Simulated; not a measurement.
Results of a calculation; reference values are marked as such.
Neutral plutonium, configuration [Rn] 5f6 7s2 (the NIST ground configuration).

Level of theory: Dirac Kohn-Sham, PBE, spin-unpolarised, spherical densities, point nucleus; open shells fill j = l - 1/2 first (a radial shooting solver on a logarithmic mesh with Libxc functionals).

Energy parts (hartree):
| part | energy |
|---|---|
| total | -29692.1428 |
| kinetic | 36900.8883 |
| electron-nucleus | -77140.3189 |
| Hartree | 11045.8288 |
| exchange-correlation | -498.5409 |

Orbitals (lengths in bohr, moments of r in powers of bohr; r(max) is where P^2 peaks):
| orbital | occ. | eigenvalue (hartree) | <r^4> | r(max) |
|---|---|---|---|---|
| 1s1/2 | 2 | -4487.169 | 1.739e-07 | 0.007793 |
| 2s1/2 | 2 | -844.7655 | 0.00002336 | 0.04692 |
| 2p1/2 | 2 | -814.8431 | 0.00001330 | 0.03330 |
| 2p3/2 | 4 | -658.1040 | 0.00002606 | 0.04251 |
| 3s1/2 | 2 | -214.6298 | 0.0008303 | 0.1326 |
| 3p1/2 | 2 | -201.0860 | 0.0007024 | 0.1226 |
| 3p3/2 | 4 | -164.7623 | 0.001146 | 0.1409 |
| 3d3/2 | 4 | -143.6149 | 0.0007213 | 0.1082 |
| 3d5/2 | 6 | -136.3411 | 0.0008287 | 0.1130 |
| 4s1/2 | 2 | -55.30113 | 0.01667 | 0.2949 |
| 4p1/2 | 2 | -49.17052 | 0.01691 | 0.2907 |
| 4p3/2 | 4 | -39.59766 | 0.02631 | 0.3258 |
| 4d3/2 | 4 | -29.92698 | 0.02726 | 0.3132 |
| 4d5/2 | 6 | -28.18014 | 0.03076 | 0.3232 |
| 4f5/2 | 6 | -15.45790 | 0.03160 | 0.2735 |
| 4f7/2 | 8 | -14.99422 | 0.03349 | 0.2779 |
| 5s1/2 | 2 | -12.30936 | 0.2937 | 0.6094 |
| 5p1/2 | 2 | -9.89534 | 0.3503 | 0.6259 |
| 5p3/2 | 4 | -7.57389 | 0.5515 | 0.6981 |
| 5d3/2 | 4 | -4.05827 | 0.9215 | 0.7506 |
| 5d5/2 | 6 | -3.71385 | 1.057 | 0.7740 |
| 6s1/2 | 2 | -1.78016 | 7.389 | 1.297 |
| 6p1/2 | 2 | -1.08896 | 12.48 | 1.417 |
| 6p3/2 | 4 | -0.72882 | 23.69 | 1.623 |
| 7s1/2 | 2 | -0.14102 | 602.8 | 3.503 |
| 5f5/2 | 6 | -0.07605 | 22.85 | 0.9858 |
| 6d3/2 | 0 | -0.05630 | 534.0 | 2.398 |
| 7p1/2 | 0 | -0.04962 | 2326 | 4.582 |
| 6d5/2 | 0 | -0.04192 | 819.4 | 2.585 |
| 5f7/2 | 0 | -0.03969 | 37.39 | 1.007 |
| 7p3/2 | 0 | -0.03116 | 4675 | 5.425 |

The highest occupied level is 5f5/2 at -2.069 eV. Summed over all electrons, <r^2> = 98.29 bohr^2, which gives a Langevin (diamagnetic) susceptibility term of -77.8 x 10^-6 cm^3/mol. The density falls to 0.001 e/bohr^3 at r = 5.24 bohr.

Run time: the calculation behind this needed 0.33 s on one thread (processor not recorded).
